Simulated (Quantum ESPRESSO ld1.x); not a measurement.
Results of a calculation; reference values are marked as such.
All-electron atom: Fm XLII in [Kr] 4d10 4f13 (the NIST ground configuration).

Code: ld1.x of Quantum ESPRESSO 7.5. Model: Dirac Kohn-Sham, PBEsol, spin-unpolarised, spherical densities, point nucleus; open shells are shared between the two j in proportion to 2j + 1.

Energy parts (hartree):
total: -34005.55
kinetic: 44299.15
electron-nucleus: -86813.54
Hartree: 9001.55
exchange-correlation: -492.73

Orbitals (lengths in bohr, moments of r in powers of bohr):
| orbital | occ. | eigenvalue (hartree) | <r> | small-component weight |
|---|---|---|---|---|
| 1s1/2 | 2 | -5293.99 | 0.01197 | 1.56e-01 |
| 2s1/2 | 2 | -1065.94 | 0.04935 | 3.74e-02 |
| 2p1/2 | 2 | -1032.00 | 0.03947 | 3.75e-02 |
| 2p3/2 | 4 | -816.638 | 0.05086 | 3.05e-02 |
| 3s1/2 | 2 | -315.549 | 0.1289 | 1.30e-02 |
| 3p1/2 | 2 | -300.285 | 0.1205 | 1.30e-02 |
| 3p3/2 | 4 | -249.297 | 0.1407 | 1.09e-02 |
| 3d3/2 | 4 | -226.277 | 0.1206 | 1.08e-02 |
| 3d5/2 | 6 | -216.464 | 0.1264 | 1.03e-02 |
| 4s1/2 | 2 | -121.200 | 0.2747 | 5.04e-03 |
| 4p1/2 | 2 | -114.169 | 0.2712 | 4.94e-03 |
| 4p3/2 | 4 | -99.7457 | 0.3072 | 4.17e-03 |
| 4d3/2 | 4 | -88.9377 | 0.2985 | 3.98e-03 |
| 4d5/2 | 6 | -86.3077 | 0.3083 | 3.81e-03 |
| 4f5/2 | 5.57143 | -72.2402 | 0.2859 | 3.49e-03 |
| 4f7/2 | 7.42857 | -71.4754 | 0.2903 | 3.42e-03 |

The highest occupied level is 4f7/2 at -1944.9 eV. The density falls to 0.001 e/bohr^3 at r = 0.96 bohr. For comparison, the ionisation energy in NIST's Atomic Spectra Database is 1850 eV (theoretical). In exact Kohn-Sham theory the highest level is minus the ionisation energy, but local and semilocal functionals leave it too shallow, through self-interaction and a potential that decays too fast; potentials with the right tail come closer. Summed over all electrons, <r^2> = 3.437 bohr^2, which gives a Langevin (diamagnetic) susceptibility term of -2.72 x 10^-6 cm^3/mol.

Beside tabulated values, note that spin-unpolarised runs miss the spin-polarisation part of the exchange energy of open shells.

Cost: the run behind this took 0.7 s of wall time on one thread (processor not recorded).
